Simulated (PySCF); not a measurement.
One of the candidates below gave these computed data.

All candidates are C5H12O2Si2.

| technique | computed result |
| --- | --- |
| NMR, other nuclei | isotropic shieldings of nuclei other than C and H, by class: 287 (1 O), 288 (1 O), 368 (1 Si), 454 (1 Si) ppm [GIAO PBE0/pcSseg-1] |
| 13C NMR | chemical shifts (computed TMS as zero) by class: 3.7 (1 C), 3.3 (1 C), -1.2 (1 C), -3.8 (1 C), -6.3 (1 C) ppm [GIAO PBE0/pcSseg-1] |
| Rotational structure | rotational constants A, B, C: 1.997, 0.698, 0.595 GHz [GFN2-xTB] |
| Dipole | 0.61 D [PBE0/pcSseg-1] |
| 1H NMR | chemical shifts (computed TMS as zero) by class: 5.45 (1 H), 2.85 (1 H), 1.53 (1 H), 1.35 (1 H), 0.81 (1 H), 0.73 (1 H), 0.71 (1 H), 0.45 (1 H), 0.23 (1 H), 0.19 (1 H), -0.09 (1 H), -0.21 (1 H) ppm [GIAO PBE0/pcSseg-1] |

Electronic properties: PySCF, gas phase, density fitting. Levels stand in brackets. Isolated species at its GFN2-xTB geometry (one conformer only). NMR classes are plain means over equivalent atoms (diastereotopic ones count apart unless rotation or inversion swaps them), as if these changed places fast.

Problem. Which candidate is it?
A. `O[SiH](O)[C@@H]1C[Si@@H]1C1CC1`
B. `C=C[Si@@H](OC)C(=C)O[SiH3]`
C. `CC[C@@H]1CO[SiH2]C(=O)[SiH2]1`
D. `CC(C)=C([SiH3])[SiH2]OC=O`

Solution. A. It is `O[SiH](O)[C@@H]1C[Si@@H]1C1CC1`. Numbering: `[OH:1][SiH:2]([OH:3])[C@@H:4]1[CH2:5][Si@@H:6]1[CH:7]1[CH2:8][CH2:9]1`. Its formula, C5H12O2Si2, gives 2 degrees of unsaturation: 2 rings and 0 π bonds in the structure found. 5 carbons fall into 5 classes; from least to most shielded: three-membered-ring carbon [C9] (3.7 ppm), three-membered-ring carbon [C8] (3.3 ppm), ring sp3 carbon bound to silicon [C4] (-1.2 ppm), ring sp3 carbon bound to silicon [C5] (-3.8 ppm), ring sp3 carbon bound to silicon [C7] (-6.3 ppm). Hydrogen classes from least to most shielded: 1 H on an oxygen-bound silicon, Si2 (5.45 ppm), 1 H on an SiH silicon, Si6 (2.85 ppm), 1 H on a silanol oxygen, O1 (1.53 ppm), 1 H on a silanol oxygen, O3 (1.35 ppm), 1 H on a three-membered-ring carbon, C9 (0.81 ppm), 1 H on a three-membered-ring carbon, C8 (0.73 ppm), 1 H on an sp3 carbon bound to silicon, C5 (0.71 ppm), 1 H on an sp3 carbon bound to silicon, C5 (0.45 ppm), 1 H on a three-membered-ring carbon, C9 (0.23 ppm), 1 H on a three-membered-ring carbon, C8 (0.19 ppm), 1 H on an sp3 carbon bound to silicon, C7 (-0.09 ppm), 1 H on an sp3 carbon bound to silicon, C4 (-0.21 ppm). The other shieldings belong to: 287 ppm, silanol oxygen [O1]; 288 ppm, silanol oxygen [O3]; 368 ppm, oxygen-bound silicon [Si2]; 454 ppm, SiH silicon [Si6]. The optimised geometry has point group C1 and is an asymmetric top.

The others, at the same levels:
- `CC[C@@H]1CO[SiH2]C(=O)[SiH2]1` fails: its computed 13C shifts are 323.0 (1 C), 72.3 (1 C), 37.3 (1 C), 26.3 (1 C), 15.9 (1 C) ppm, 1H shifts are 4.72 (1 H), 4.61 (1 H), 4.46 (1 H), 4.42 (1 H), 4.09 (1 H), 3.93 (1 H), 1.91 (1 H), 1.70 (1 H), 1.32 (1 H), 1.11 (3 H) ppm and rotational constant A is 1.862 GHz (against 1.997 GHz).
- `C=C[Si@@H](OC)C(=C)O[SiH3]` fails: its computed 13C shifts are 168.2 (1 C), 145.0 (1 C), 142.4 (1 C), 106.7 (1 C), 53.3 (1 C) ppm, 1H shifts are 6.62 (1 H), 6.45 (1 H), 6.28 (1 H), 5.14 (1 H), 5.01 (1 H), 5.01 (1 H), 4.89 (3 H), 3.89 (3 H) ppm and rotational constant A is 1.778 GHz (against 1.997 GHz).
- `CC(C)=C([SiH3])[SiH2]OC=O` fails: its computed 13C shifts are 177.1 (1 C), 165.4 (1 C), 125.2 (1 C), 33.0 (1 C), 26.4 (1 C) ppm, 1H shifts are 8.09 (1 H), 5.40 (2 H), 4.32 (3 H), 2.26 (3 H), 2.07 (3 H) ppm and rotational constant A is 1.479 GHz (against 1.997 GHz).

Each candidate is one conformer, not necessarily the lowest. Dipoles, sizes and rotational constants follow the conformer. The torsions of the flexible species, by atom-mapped SMILES:
- `[OH:1][SiH:2]([OH:3])[C@@H:4]1[CH2:5][Si@@H:6]1[CH:7]1[CH2:8][CH2:9]1`: O1–Si2–C4–C5 94°, C5–Si6–C7–C8 110°, H–O1–Si2–O3 -37°, H–O3–Si2–O1 -170°
- `[CH2:1]=[CH:2][Si@@H:3]([O:4][CH3:5])[C:6](=[CH2:7])[O:8][SiH3:9]`: C1–C2–Si3–O4 158°, C2–Si3–O4–C5 -60°, C2–Si3–C6–C7 -118°, Si3–C6–O8–Si9 -177°
- `[CH3:1][C:2]([CH3:3])=[C:4]([SiH3:5])[SiH2:6][O:7][CH:8]=[O:9]`: C2–C4–Si6–O7 -102°, C4–Si6–O7–C8 -35°, Si6–O7–C8–O9 0°

The conformers of `CC[C@@H]1CO[SiH2]C(=O)[SiH2]1` aren't listed.

Time and hardware: 4 timed runs behind this (PBE0/pcSseg-1 NMR shielding; inputs of 21 atoms) took 53 s to 1.9 min of wall time each, on one thread of various Arm Neoverse processors. The hosts were shared, so the times are rough.
